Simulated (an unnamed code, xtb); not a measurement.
Molecule: sum formula GaBr$_{2}$F (charge 0, singlet). SMILES: [Br][Ga]([F])[Br]

Atoms: F1, Ga2, Br3, Br4. Bonds: F1-Ga2, Ga2-Br3, Ga2-Br4.

Optimised bond lengths (Å) and angles (degrees) at several levels: GFN2-xTB with xtb; PBE/def2-TZVP with the unnamed code; r2SCAN/def2-TZVP with the unnamed code.

| coordinate | GFN2-xTB | PBE/def2-TZVP | r2SCAN/def2-TZVP |
|---|---|---|---|
| F1-Ga2 | 1.755 | 1.760 | ? |
| Ga2-Br3 | 2.275 | 2.271 | ? |
| F1-Ga2-Br3 | 116.8 | 117.7 | 117.7 |
| Br3-Ga2-Br4 | 126.5 | 124.6 | 124.7 |

Some entries are withheld; supply them.


- F1-Ga2, r2SCAN/def2-TZVP: 1.737
- Ga2-Br3, r2SCAN/def2-TZVP: 2.248
